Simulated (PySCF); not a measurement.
Method: PBE-D3(BJ)/def2-TZVP // PBE0-D3(BJ)/def2-TZVP in PySCF 2.14.0. Gas-phase values, no solvent. 

Reference species (SMILES): `CC(C)=[SiH2]` (neutral, multiplicity 1).

| Quantity | Value |
|---|---|
| HOMO | -4.96 eV |
| LUMO | -1.76 eV |

Changed species: `C=C(C)[SiH3]`.

**Question.** What does the change do to the HOMO and LUMO?

**Answer.** the HOMO falls by 1.54 eV, to -6.50 eV; the LUMO rises by 0.53 eV, to -1.23 eV.
